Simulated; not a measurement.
Reactions of CH₇NSSi₂, SMILES `NC(=S)[SiH2][SiH3]`.

Program: an electronic-structure code. Geometries: PBE0-D4/def2-TZVP. ΔE: electronic, gas phase. CCSD(T)/CBS adds triple-zeta CCSD(T) − MP2 to the extrapolated MP2 energy (def2 sets, frozen cores). This one scheme is used for every species. Functionals use def2-TZVPP. Elements past krypton have def2 core potentials. For Ge, In, Sn, Te outer-core shells are correlated without core-valence functions, which leaves a few kJ/mol of doubt a bond. Scalar relativity is left out up to krypton. One conformer a species, not always the lowest.

| reaction | ωB97M-V (eV) | PBE0-D4 (eV) | MP2/CBS(def2) (eV) | HF/CBS(def2) (eV) |
| --- | --- | --- | --- | --- |
| `NC(=S)[SiH2][SiH3]` → `N[SiH]1[SiH2]CS1` | -1.75 | -1.73 | -1.90 | -1.61 |
| `NC(=S)[SiH2][SiH3]` → `[SiH3][SiH]1NCS1` | -0.77 | -0.77 | -0.85 | -0.79 |
| `NC(=S)[SiH2][SiH3]` + `[OH][Sn]([F])([F])[F]` → `[F][Sn]([F])([F])[O][SiH3]` + `NC([SiH3])=S` | -0.93 | -0.72 | -1.00 | -1.31 |
| `NC(=S)[SiH2][SiH3]` + `O[SiH2][GeH3]` → `[SiH3][SiH2][SiH2][GeH3]` + `NC(O)=S` | 0.69 | 0.48 | 0.86 | 0.75 |
| `NC(=S)[SiH2][SiH3]` + SiH₄ → `NC([SiH3])=S` + `[SiH3][SiH3]` | 0.07 | 0.06 | 0.08 | 0.00 |
| `NC(=S)[SiH2][SiH3]` + CH₃NH₂ → `CN[SiH3]` + `NC([SiH3])=S` | -0.42 | -0.24 | -0.45 | -0.59 |
| `NC(=S)[SiH2][SiH3]` → `C1N[SiH2]S[SiH2]1` | -2.48 | -2.37 | -2.64 | -2.51 |
| `NC(=S)[SiH2][SiH3]` + `CCB(O)O` → `CCB(O)O[SiH3]` + `NC([SiH3])=S` | -0.85 | -0.63 | -0.89 | -1.15 |
| `NC(=S)[SiH2][SiH3]` + `ClC[TeH]` → `[SiH3][Te]CCl` + `NC([SiH3])=S` | -0.52 | -0.47 | -0.66 | -0.60 |
| `NC(=S)[SiH2][SiH3]` + `[OH][In]([Cl])[Cl]` → `[SiH3][In]([Cl])[Cl]` + `NC(=S)[SiH2]O` | -1.35 | -1.27 | -1.32 | -1.47 |

(1) Give the CCSD(T)/CBS values in the same order. (An estimate is asked.)

Largest T1 diagnostic: 0.018, for `NC([SiH3])=S`.

## Answers

(1) The calculation gave: -1.77, -0.78, -0.94, 0.77, 0.07, -0.37, -2.46, -0.83, -0.54, -1.26 eV.

Wall-clock times of runs on species here (5 to 15 atoms): PBE0-D4/def2-TZVPP single point (21 runs), 0.45 to 22 s each on 2 to 8 threads, plus one NVIDIA H100 GPU for one of the runs; PBE0-D4/def2-TZVP vibrational analysis (16 runs), 9 s to 4.5 min each on 2 to 8 threads. They ran on various AMD EPYC, Arm Neoverse and Intel Xeon processors (where recorded). Some hosts and some GPUs were shared with other jobs. The program was a development build.
